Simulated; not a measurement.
All-electron atom: Zn2+ in [Ar] 3d10.

All-electron calculation, Dirac Kohn-Sham, PW91, spin-unpolarised, spherical densities, finite nucleus; Fermi nuclear charge, rms radius 3.9283 fm. Program: a radial shooting solver on a logarithmic mesh with Libxc functionals.

Energy parts (hartree):
| part | energy |
|---|---|
| total | -1795.45848 |
| kinetic | 1828.77469 |
| electron-nucleus | -4309.86796 |
| Hartree | 757.20885 |
| exchange-correlation | -71.57407 |

Orbitals (lengths in bohr, moments of r in powers of bohr; r(max) is where P^2 peaks):
orbital,occ.,eigenvalue (hartree),<r^4>,<r^2>,r(max),small-component weight
1s1/2,2,-350.8117,0.00002982,0.003405,0.03291,1.17e-02
2s1/2,2,-43.31634,0.006324,0.06030,0.1893,2.24e-03
2p1/2,2,-38.24612,0.004509,0.04715,0.1501,2.23e-03
2p3/2,4,-37.36798,0.004777,0.04868,0.1529,2.19e-03
3s1/2,2,-5.51634,0.4710,0.5372,0.5885,4.97e-04
3p1/2,2,-3.91131,0.6165,0.5900,0.5871,4.48e-04
3p3/2,4,-3.79886,0.6556,0.6082,0.5953,4.38e-04
3d3/2,4,-1.14602,2.719,1.010,0.5648,3.01e-04
3d5/2,6,-1.13265,2.809,1.026,0.5678,2.98e-04
4s1/2,0,-0.85037,49.67,5.637,1.894,5.74e-05
4p1/2,0,-0.58580,105.5,8.176,2.289,3.98e-05
4p3/2,0,-0.57898,109.6,8.342,2.320,3.92e-05

The highest occupied level is 3d5/2 at -30.821 eV. The density falls to 0.001 e/bohr^3 at r = 2.89 bohr. For comparison, the ionisation energy in NIST's Atomic Spectra Database is 39.723 eV (measured). In exact Kohn-Sham theory the highest level is minus the ionisation energy, but local and semilocal functionals leave it too shallow, through self-interaction and a potential that decays too fast; potentials with the right tail come closer. Summed over all electrons, <r^2> = 15.30 bohr^2, which gives a Langevin (diamagnetic) susceptibility term of -12.1 x 10^-6 cm^3/mol. The electron density at the nucleus is 2.507e+04 e/bohr^3.

The calculation behind this took 0.1 s of wall time on one thread (processor not recorded).
